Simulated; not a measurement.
Someone proposes this structure and relaxes it. C3H8Si (intended: SMILES C/C=C\[SiH3]), torsions set: H5-C1-C2-C3 = 180 deg, C2-C3-Si4-H10 = -120 deg.

```xyz
12

C      1.2661    -1.0030    -0.0016
C      1.0874     0.4606    -0.2843
C     -0.0964     1.0898    -0.2169
Si    -1.6933     0.2586     0.2335
H      2.3342    -1.2790    -0.1248
H      0.9592    -1.2306     1.0409
H      0.6602    -1.6054    -0.7107
H      1.9652     1.0388    -0.5578
H     -0.1376     2.1517    -0.4371
H     -2.6471     0.3940    -0.8773
H     -2.2511     0.8912     1.4378
H     -1.4468    -1.1666     0.4984
```
Charge 0, spin multiplicity 1.

What does the optimisation end at, by PBE0/def2-TZVP, restricted?

After 7 energy evaluations the energy has fallen by 7.34 kJ/mol and the intended bonds are there. The end point (Cs): first-order saddle, 166i cm⁻¹. The set torsions now read -180, -121°. The lowest imaginary mode moves mainly H7, H6, H5. The symmetry of the start probably held the run here.
Pushed off the saddle, the structure relaxes by a further 6.77 kJ/mol and now the bonds are those of the previous point (now against before: another conformation, C–C–C–H torsions 0/121/180° against 60/180°). The end point (Cs): minimum. The set torsions now read 121, -121°.

Final geometry:
```xyz
12

C      1.3868    -1.0064     0.0402
C      1.0831     0.4381    -0.1563
C     -0.1135     1.0292    -0.1433
Si    -1.7935     0.2769     0.1193
H      1.9098    -1.4088    -0.8335
H      2.0604    -1.1425     0.8925
H      0.4914    -1.6036     0.2104
H      1.9590     1.0643    -0.3296
H     -0.1193     2.1065    -0.3094
H     -2.6552     0.5425    -1.0656
H     -2.4499     0.9093     1.2966
H     -1.7480    -1.1916     0.3433
```

Bonds are judged by distance (1.2 times the sum of covalent radii, 1.32 for bridging hydrogen, 1.5 where pieces are held stiffly; atoms across a flat four-ring of two O, N, S or halogen bridges, and doubly bridged s-block atoms, are not joined).
